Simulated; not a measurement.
Results of a calculation; reference values are marked as such.
All-electron atom: Li III in 2s1 (not the ground configuration). Level of theory: Dirac Kohn-Sham, BLYP, spin-unpolarised, spherical densities, finite nucleus; Fermi nuclear charge, rms radius 2.444 fm (a radial shooting solver on a logarithmic mesh with Libxc functionals).

Normalised radial functions P(r) = r R(r) (large component), r in bohr:

```
   r/bohr * 2s1/2 (the largest magnitude, 0.758, reaches the edge; | marks zero)
  0.02239                             |  *
  0.02465                             |  *
  0.02713                             |  *
  0.02963                             |   *
  0.03261                             |   *
   0.0359                             |   *
  0.03951                             |    *
  0.04349                             |    *
  0.04788                             |    *
   0.0527                             |     *
  0.05801                             |     *
  0.06386                             |      *
  0.07029                             |      *
  0.07676                             |       *
  0.08449                             |       *
    0.093                             |        *
   0.1024                             |         *
   0.1127                             |         *
    0.124                             |          *
   0.1365                             |          *
   0.1503                             |           *
   0.1654                             |           *
   0.1821                             |            *
   0.2005                             |            *
   0.2189                             |            *
    0.241                             |             *
   0.2652                             |             *
    0.292                             |            *
   0.3214                             |            *
   0.3538                             |           *
   0.3894                             |          *
   0.4286                             |         *
   0.4718                             |       *
   0.5194                             |     *
   0.5672                             |   *
   0.6243                             |*
   0.6872                            *|
   0.7564                        *    |
   0.8327                     *       |
   0.9166                 *           |
    1.009              *              |
    1.111           *                 |
    1.222        *                    |
    1.346     *                       |
    1.481   *                         |
    1.617  *                          |
     1.78  *                          |
     1.96   *                         |
    2.157    *                        |
    2.375       *                     |
    2.614         *                   |
    2.877            *                |
    3.167                *            |
    3.486                   *         |
    3.838                     *       |
    4.191                       *     |
    4.613                         *   |
    5.078                           * |
    5.589                            *|
    6.153                            *|
    6.773                             *
```

2s1/2: eigenvalue -25.675 eV, 1 radial node at r = 0.656 bohr, <r> = 2.01 bohr, 90 % of the charge inside 3.06 bohr.

Timing: the run behind this took 0.03 s of wall time on one thread (processor not recorded).
